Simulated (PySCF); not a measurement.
Identify the unknown among the candidates.

All candidates are C5H15NSi2.

- Rotational structure: rotational constants A, B, C: 2.279, 0.968, 0.756 GHz [PBE0-D3(BJ)/def2-SVP]
- XPS: Si2p3/2 105.8, Si2p3/2 105.9, C1s 289.7, C1s 289.8, C1s 290.5, C1s 291.3 (×2), N1s 404.0, Si1s 1845.5, Si1s 1845.7 eV [ΔSCF SCAN, pcX-2 on the ionised atom, pcseg-1 elsewhere, spin-free X2C, 2p3/2 from a spin–orbit splitting computed afterwards within the 2p shell]
- 13C NMR: chemical shifts (computed TMS as zero) by class: 41.7 (2 C), 25.2 (1 C), 18.0 (1 C), 11.2 (1 C) ppm [GIAO PBE0/pcSseg-1]
- UV, strongest line: among the 10 lowest singlet transitions: S6 at 6.89 eV (180 nm, f = 0.061) [TDDFT CAM-B3LYP/def2-SVPD]
- Dipole: 0.94 D [CAM-B3LYP/def2-SVPD]
- Polarisability: 122.6 au [CAM-B3LYP/def2-SVPD]
- Triplet: lowest triplet excitation (Tamm–Dancoff): 5.34 eV [TDA CAM-B3LYP/def2-SVPD]
- 1H NMR: chemical shifts (computed TMS as zero) by class: 5.00 (1 H), 3.76 (1 H), 3.56 (1 H), 2.45 (6 H), 2.23 (1 H), 1.48 (1 H), 1.29 (1 H), 0.98 (1 H), 0.59 (1 H), 0.45 (1 H) ppm [GIAO PBE0/pcSseg-1]

Gas-phase values; electronic properties from PySCF, density fitting. Levels stand in brackets. The structure is a single PBE0-D3(BJ)/def2-SVP conformer in the gas phase; no vibrational or solvent corrections. NMR values are class means; diastereotopic atoms form classes of their own.

Question: Which candidate is it?
A. `CCC[Si@H]1CC[SiH2]N1`
B. `C/C=C\C[SiH2][SiH2]NC`
C. `CC(C)[Si@@H]1CC[SiH2]N1`
D. `C[SiH2]/C=C/[SiH2]N(C)C`
E. `CN(C)[Si@H]1CCC[SiH2]1`

Answer: E. It is `CN(C)[Si@H]1CCC[SiH2]1`. Numbering: `[CH3:1][N:2]([CH3:3])[Si@H:4]1[CH2:5][CH2:6][CH2:7][SiH2:8]1`. Its formula, C5H15NSi2, gives 1 degree of unsaturation: 1 ring and 0 π bonds in the structure found. 5 carbons fall into 4 classes; from least to most shielded: N-methyl carbon [C1/C3] (41.7 ppm, 2 C, up to 3.2 ppm apart in this geometry), ring CH2 carbon [C6] (25.2 ppm), ring sp3 carbon bound to silicon [C5] (18.0 ppm), ring sp3 carbon bound to silicon [C7] (11.2 ppm). Hydrogen classes from least to most shielded: 1 H on an SiH silicon, Si4 (5.00 ppm), 1 H on an SiH2 silicon, Si8 (3.76 ppm), 1 H on an SiH2 silicon, Si8 (3.56 ppm), 6 H on 2 N-methyl carbons, C1/C3 (2.45 ppm), 1 H on a ring CH2 carbon, C6 (2.23 ppm), 1 H on an sp3 carbon bound to silicon, C5 (1.48 ppm), 1 H on an sp3 carbon bound to silicon, C7 (1.29 ppm), 1 H on a ring CH2 carbon, C6 (0.98 ppm), 1 H on an sp3 carbon bound to silicon, C7 (0.59 ppm), 1 H on an sp3 carbon bound to silicon, C5 (0.45 ppm). The core levels belong to: Si2p3/2 105.8 eV, SiH2 silicon [Si8]; Si2p3/2 105.9 eV, SiH silicon [Si4]; C1s 289.7 eV, sp3 carbon bound to silicon [C5]; C1s 289.8 eV, sp3 carbon bound to silicon [C7]; C1s 290.5 eV, ring CH2 carbon [C6]; C1s 291.3 eV, N-methyl carbon [C1/C3]; N1s 404.0 eV, silicon-bound nitrogen [N2]; Si1s 1845.5 eV, SiH2 silicon [Si8]; Si1s 1845.7 eV, SiH silicon [Si4]. One atom of each topological class was ionised and stands for its class. The optimised geometry has point group C1 and is an asymmetric top.

The others, at the same levels:
- `CCC[Si@H]1CC[SiH2]N1` fails: it has 5 carbon classes against 4; its computed 13C shifts are 21.9 (1 C), 20.4 (1 C), 18.6 (1 C), 8.3 (1 C), 6.3 (1 C) ppm, core binding energies are Si2p3/2 106.1, Si2p3/2 106.4, C1s 289.7, C1s 289.9, C1s 290.0, C1s 290.4, C1s 290.5, N1s 403.7, Si1s 1846.0, Si1s 1846.3 eV and 1H shifts are 4.89 (1 H), 4.85 (1 H), 4.84 (1 H), 1.21 (1 H), 1.13 (1 H), 1.06 (1 H), 1.04 (3 H), 1.00 (1 H), 0.96 (1 H), 0.73 (1 H), 0.52 (1 H), 0.37 (1 H), -0.15 (1 H) ppm.
- `C[SiH2]/C=C/[SiH2]N(C)C` fails: its computed 13C shifts are 162.3 (1 C), 160.3 (1 C), 39.7 (2 C), -5.8 (1 C) ppm, core binding energies are Si2p3/2 106.2, Si2p3/2 106.3, C1s 289.7, C1s 289.8, C1s 290.1, C1s 291.3 (×2), N1s 404.0, Si1s 1846.0, Si1s 1846.2 eV and 1H shifts are 7.17 (1 H), 7.12 (1 H), 4.77 (2 H), 4.37 (2 H), 2.45 (6 H), 0.24 (3 H) ppm.
- `CC(C)[Si@@H]1CC[SiH2]N1` fails: it has 5 carbon classes against 4; its computed 13C shifts are 16.9 (1 C), 16.7 (1 C), 16.2 (1 C), 6.2 (1 C), 2.8 (1 C) ppm, core binding energies are Si2p3/2 106.1, Si2p3/2 106.4, C1s 289.8, C1s 289.9, C1s 290.0, C1s 290.3, C1s 290.4, N1s 403.7, Si1s 1845.9, Si1s 1846.3 eV and 1H shifts are 4.91 (1 H), 4.85 (1 H), 4.82 (1 H), 1.04 (1 H), 0.99 (3 H), 0.94 (1 H), 0.94 (3 H), 0.86 (1 H), 0.81 (1 H), 0.66 (1 H), -0.24 (1 H) ppm.
- `C/C=C\C[SiH2][SiH2]NC` fails: it has 5 carbon classes against 4; its computed 13C shifts are 134.4 (1 C), 131.8 (1 C), 33.1 (1 C), 15.3 (1 C), 9.8 (1 C) ppm, core binding energies are Si2p3/2 105.9, Si2p3/2 106.3, C1s 289.8, C1s 290.0, C1s 290.1, C1s 290.5, C1s 291.5, N1s 404.2, Si1s 1845.6, Si1s 1846.1 eV and 1H shifts are 5.65 (1 H), 5.41 (1 H), 4.82 (2 H), 4.05 (2 H), 2.58 (3 H), 1.71 (2 H), 1.50 (3 H), -0.50 (1 H) ppm.

Each candidate is one conformer, not necessarily the lowest. Dipoles, sizes and rotational constants follow the conformer. The torsions of the flexible species, by atom-mapped SMILES:
- `[CH3:1][SiH2:2]/[CH:3]=[CH:4]/[SiH2:5][N:6]([CH3:7])[CH3:8]`: C1–Si2–C3–C4 -119°, C3–C4–Si5–N6 123°, C4–Si5–N6–C7 150°
- `[CH3:1]/[CH:2]=[CH:3]\[CH2:4][SiH2:5][SiH2:6][NH:7][CH3:8]`: C2–C3–C4–Si5 -98°, C3–C4–Si5–Si6 64°, C4–Si5–Si6–N7 179°, Si5–Si6–N7–C8 -53°

The conformers of `CN(C)[Si@H]1CCC[SiH2]1`, `CCC[Si@H]1CC[SiH2]N1` and `CC(C)[Si@@H]1CC[SiH2]N1` aren't listed.

Time and hardware: 12 timed runs behind this (inputs of 23 atoms) took 43 s to 7.7 min of wall time each (median 2.5 min), on one thread of various Arm Neoverse and Intel Xeon processors. For example: PBE0/pcSseg-1 NMR shielding (5 runs), 43 s to 1.7 min each; PBE0-D3(BJ)/def2-SVP geometry optimisation, 2.2 min; TDDFT CAM-B3LYP/def2-SVPD, 6 min. Each time covers all that its run computed. The hosts were shared with other jobs, which can slow a run.
